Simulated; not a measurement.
All-electron atom: Bh I in [Rn] 5f14 6d4 7s2 7p1 (not the ground configuration). Method: Dirac Kohn-Sham, PBE, spin-unpolarised, spherical densities, finite nucleus; open shells fill j = l - 1/2 first; Fermi nuclear charge, rms radius 5.97 fm (estimated from 0.836 A^(1/3) + 0.57 fm); computed with a radial shooting solver on a logarithmic mesh with Libxc functionals.

Radial electron density D(r) = 4 pi r^2 rho(r):

```
   r/bohr * D(r) (the largest magnitude, 216, reaches the edge; | marks zero)
0.0004693 |     *
0.0006567 |        *
0.0009117 |            *
 0.001276 |                 *
 0.001785 |                        *
 0.002498 |                                *
 0.003468 |                                       *
 0.004853 |                                             *
 0.006791 |                                              *
 0.009502 |                                           *
  0.01319 |                                       *
  0.01846 |                                         *
  0.02583 |                                                  *
  0.03614 |                                                     *
  0.05018 |                                              *
  0.07021 |                                               *
  0.09825 |                                                      *
   0.1375 |                                         *
   0.1909 |                                      *
   0.2671 |                                     *
   0.3737 |                  *
    0.523 |                *
    0.726 |            *
    1.016 |      *
    1.422 |  *
    1.989 |*
    2.762 |*
    3.864 *
    5.407 *
    7.567 *
     10.5 *
```

D(r) has 5 maxima, at r = 0.00632, 0.0334, 0.0952, 0.228, 0.523 bohr, and minima at 0.0144, 0.0584, 0.165, 0.456 bohr, inside which lie 2.18, 10.63, 30.34, 63.72 electrons.

Time and hardware: the calculation behind this took 0.24 s (wall time) on one thread (processor not recorded).
